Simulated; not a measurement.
Reactions of `C=CCCC(C)C`.

Program: an electronic-structure code. Geometries: PBE0-D4/def2-TZVP. ΔE: electronic, gas phase. CBS: MP2 limit from def2 TZ/QZ plus the TZ coupled-cluster correction, frozen cores. This one scheme is used for every species. Functionals use def2-TZVPP. B3LYP here is the variant with VWN-RPA as its local correlation; programs differ in this. Triplets are unrestricted, without spin–orbit coupling. For As, Ga outer-core shells are correlated without core-valence functions, which leaves a few kJ/mol of doubt a bond. Scalar relativity is left out up to krypton. One conformer a species, not always the lowest.

```json
{"reaction": "`C=CCCC(C)C` + HCl → `CC(C)CCCl` + ethylene", "B3LYP-D4 (kJ/mol)": "23", "PBE-D4 (kJ/mol)": "24"}
{"reaction": "`C=CCCC(C)C` → `C[C@@H]1CCC[C@@H]1C`", "B3LYP-D4 (kJ/mol)": "-55", "PBE-D4 (kJ/mol)": "-69"}
{"reaction": "`C=CCCC(C)C` → `C=CCC(C)C` + `[CH2]` (triplet)", "B3LYP-D4 (kJ/mol)": "427", "PBE-D4 (kJ/mol)": "441"}
{"reaction": "`C=CCCC(C)C` → `CC/C=C(\\C)CC`", "B3LYP-D4 (kJ/mol)": "-16", "PBE-D4 (kJ/mol)": "-18"}
{"reaction": "`C=CCCC(C)C` + H₂S → `CC(C)CCS` + ethylene", "B3LYP-D4 (kJ/mol)": "18", "PBE-D4 (kJ/mol)": "18"}
{"reaction": "`C=CCCC(C)C` + `N[Si]O` → `CC(C)O[Si]N` + `C=CCC`", "B3LYP-D4 (kJ/mol)": "14", "PBE-D4 (kJ/mol)": "18"}
{"reaction": "`C=CCCC(C)C` + `O[AsH2]` → `CO[AsH2]` + `C=CCCCC`", "B3LYP-D4 (kJ/mol)": "40", "PBE-D4 (kJ/mol)": "44"}
{"reaction": "`C=CCCC(C)C` + `N[CH2][GaH2]` → `C=CN[CH2][GaH2]` + `CCC(C)C`", "B3LYP-D4 (kJ/mol)": "-49", "PBE-D4 (kJ/mol)": "-64"}
{"reaction": "`C=CCCC(C)C` + `O=Cc1ccccc1` → `CC(C)CC(=O)c1ccccc1` + propene", "B3LYP-D4 (kJ/mol)": "-26", "PBE-D4 (kJ/mol)": "-25"}
{"reaction": "`C=CCCC(C)C` + H₂ → `C=CCCCC` + CH₄", "B3LYP-D4 (kJ/mol)": "-68", "PBE-D4 (kJ/mol)": "-64"}
```

(1) Give the CCSD(T)/CBS values in the same order. (Best estimate.)

Largest T1 diagnostic: 0.015, for `C=CN[CH2][GaH2]`.

Answers

(1) Computed: 26, -66, 437, -9, 20, 26, 52, -43, -25, -61 kJ/mol.

Wall times of runs on species here (2 to 26 atoms): PBE-D4/def2-TZVPP single point (24 runs), 0.1 to 20 s each on 2 to 4 threads, plus one NVIDIA H100 GPU for 11 of the runs; PBE0-D4/def2-TZVP vibrational analysis (13 runs), 0.15 s to 6.3 min each on 2 to 4 threads. They ran on various AMD EPYC, Arm Neoverse and Intel Xeon processors (where recorded). Some hosts and some GPUs were shared, so the times are rough. The program was a development build.
